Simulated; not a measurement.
`C=C([SiH3])C=S` + `O[SiH]` → `[SiH]O[SiH3]` + `C=CC=S`  (ligand exchange at the Si–C bond)

Isolated molecules relaxed with PBE0-D4/def2-TZVP; ΔE leaves out vibrations. CBS: MP2 limit from def2 TZ/QZ plus the TZ coupled-cluster correction, frozen cores. This one scheme is used for every species. Functionals use def2-TZVPP. B3LYP here is the variant with VWN-RPA as its local correlation; programs differ in this. One conformer a species, not always the lowest.

CCSD(T)/CBS gives -108.5 kJ/mol.

Another level gave -110.6 kJ/mol. Which?
A. B3LYP/def2-TZVPP
B. PBE0/def2-TZVPP
C. r2SCAN/def2-TZVPP
D. PBE-D4/def2-TZVPP

C. r2SCAN -110.6, B3LYP -119.5, PBE-D4 -97.2, PBE0 -105.8 kJ/mol.

Largest T1 diagnostic among the species: 0.016.

In def2-TZVPP, CCSD(T) changes the Hartree–Fock value by +29.8 kJ/mol (the triples alone add +4.9 kJ/mol) and MP2 changes it by +31.0 kJ/mol. The D4 term adds +5.1 kJ/mol with B3LYP and +2.9 kJ/mol with PBE0; it sums over pairs of atoms, weighted by their polarisabilities, and B3LYP, whose exchange is more repulsive, gets the larger term.

CCSD(T)/CBS has its own doubt, a few kJ/mol and more with outer-core shells, so smaller differences from it don't rank the levels.

Wall-clock times of runs on species here (4 to 11 atoms): PBE-D4/def2-TZVPP single point (4 runs), 0.4 to 3.2 s each; PBE0-D4/def2-TZVP vibrational analysis (3 runs), 6 to 96 s each. They ran on 2 to 4 threads of Arm Neoverse V1 or Arm Neoverse V2 (where recorded). Some hosts were shared with other jobs. The program was a development build.
